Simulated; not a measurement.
Calculated with an electronic-structure code (gas phase, PBE0-D4/def2-TZVP geometries, no zero-point term in ΔE). CCSD(T)/CBS is the MP2 limit (def2-TZVPP, def2-QZVPP) plus CCSD(T) − MP2 in def2-TZVPP, frozen cores. This one scheme is used for every species. DFT in def2-TZVPP. For Ge outer-core shells are correlated without core-valence functions, which leaves a few kJ/mol of doubt a bond. Scalar relativity is left out up to krypton. One conformer a species, not always the lowest.

Reaction (silylene formation by 1,1-elimination): `O[SiH2]C#[C][GeH3]` → `C#[C][GeH3]` + `O[SiH]`

```json
{"species": "`O[SiH2]C#[C][GeH3]`", "B97M-V energy (Eh)": "-2521.12212"}
{"species": "`C#[C][GeH3]`", "B97M-V energy (Eh)": "-2155.18628"}
{"species": "`O[SiH]`", "B97M-V energy (Eh)": "-365.84983"}
```

(1) Work out ΔE.

Largest T1 diagnostic among the species: 0.016.

Results:

(1) ΔE = (-2155.18628) + (-365.84983) − (-2521.12212) = 0.08601 Eh = +225.8 kJ/mol. CCSD(T)/CBS gives +227.3 kJ/mol.

Leaving LDA and LC-ωPBE aside and taking each functional with its dispersion term where it has one, the values, not all of them listed here, spread over 41.2 kJ/mol, from BLYP-D4 to r2SCAN0-D4. LDA lies +28.0 kJ/mol from PBE without D4. From r2SCAN to r2SCAN0 (25 % exact exchange), in def2-TZVPP and without D4, ΔE moves by +4.3 kJ/mol. The D4 term adds +11.6 kJ/mol with B3LYP and +6.5 kJ/mol with PBE0; it sums over pairs of atoms, weighted by their polarisabilities, and B3LYP, whose exchange is more repulsive, gets the larger term.

B3LYP here is the variant with VWN-RPA as its local correlation; programs differ in this.

Wall times of runs on species here (4 to 11 atoms): BLYP-D4/def2-TZVPP single point (3 runs), 0.3 to 1.8 s each; r2SCAN0-D4/def2-TZVPP single point (3 runs), 0.7 to 4.1 s each; PBE0-D4/def2-TZVP relaxation (3 runs), 2.1 to 30 s each; PBE0-D4/def2-TZVP vibrational analysis (3 runs), 6 s to 2.4 min each. They ran on 2 to 4 threads of Arm Neoverse V2 or Intel Xeon at 2.8 GHz (where recorded). Some hosts were shared, so the times are rough. The program was a development build.
